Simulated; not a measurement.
The aim was a calculation of InO (SMILES [O]=[In]), doublet, geometry from GFN2-xTB (such geometries of metal compounds can be far from the true shape) (core potentials on In) with PBE/def2-SVP run with an electronic-structure code.

Here is a job for the program.
Input:
```yaml
crystal:
  periodic: [false, false, false]
  atoms:
    - {symbol: In, position_ang: [-0.00000000, -0.00000000, -0.25925627]}
    - {symbol: O, position_ang: [0.00000000, 0.00000000, 1.58794468]}
basis:
  gaussian:
    orbitals: def2-SVP
hamiltonian:
  xc: pbe
magnetization: {spin_polarized: true, initial_magnetization: 2}
```

The log (banner, timings and long lists left out):

```
Error: a molecule whose nuclei and cores have a total charge of 29 cannot have a net charge of 0 together with 2 unpaired electrons
```

### Question
Why isn't this the intended calculation, and what should change?

### Answer
initial_magnetization was given the multiplicity, not the unpaired electrons. The program stops before any SCF cycle: `Error: a molecule whose nuclei and cores have a total charge of 29 cannot have a net charge of 0 together with 2 unpaired electrons`. Mend: 1.
```diff
   xc: pbe
-magnetization: {spin_polarized: true, initial_magnetization: 2}
+magnetization: {spin_polarized: true, initial_magnetization: 1}
```
The mended run converges to -265.16491 Eh.
